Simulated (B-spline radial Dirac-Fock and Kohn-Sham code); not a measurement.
## How the binding energies of Po⁶³⁺ add up

System: Po⁶³⁺, [Ar] 3d3; nuclear rms radius 5.5628 fm (A = 209).

The computed values come from a radial B-spline solver: Dirac-Fock energy differences between relaxed states, corrected for Breit and QED terms. No correlation. Energies are counted from the vacuum level.

All terms are in eV, carry their sign (relaxation lowers the binding energy) and add up to the binding energy; ⟨r⟩ is the mean radius of the orbital in the initial state.

| subshell | −ε (Koopmans) | relaxation | Breit | self-energy | vacuum polarisation | binding energy | ⟨r⟩ (bohr) |
| --- | --- | --- | --- | --- | --- | --- | --- |
| 1s | 98461.1 | -43.01 | -352.41 | -238.72 | 52.59 | 97879.5 | 0.016 |
| 2s | 21657.0 | -11.82 | -42.49 | -37.45 | 7.82 | 21573.0 | 0.064 |
| 2p1/2 | 21000.9 | -15.30 | -68.09 | -2.01 | 0.65 | 20916.2 | 0.053 |
| 2p3/2 | 18508.4 | -12.31 | -38.29 | -3.42 | -0.23 | 18454.2 | 0.061 |
| 3s | 8280.9 | -1.63 | -9.88 | -9.77 | 2.00 | 8261.7 | 0.160 |
| 3p1/2 | 8006.3 | -2.06 | -16.05 | -0.88 | 0.20 | 7987.5 | 0.150 |
| 3p3/2 | 7371.9 | -1.59 | -8.90 | -1.12 | -0.06 | 7360.2 | 0.164 |
| 3d | 6946.5 | -2.20 | -5.30 | 0.25 | -0.07 | 6939.2 | 0.145 |

For the deepest level, K (1s), the Breit terms make up -0.360 % of the binding energy, QED -0.190 % and orbital relaxation -0.044 %.

Spin-orbit splittings: 2p 2462.0 eV, 3p 627.3 eV.

Going to the tabulated ground configuration of the next ion removes an electron from M4,5 (3d), computed at 6939.2 eV. NIST lists 7015 ± 19 eV as the ionisation energy of this species (theoretical), +75.82 eV from the computed value. Where a p, d or f shell is open in either ion the computed value averages over both j values and all terms, while the table refers to the lowest levels; that difference holds spin-orbit splitting (largest in heavy or highly charged ions), term energies where several electrons share open shells, and correlation, and it can reach 10 % or more.
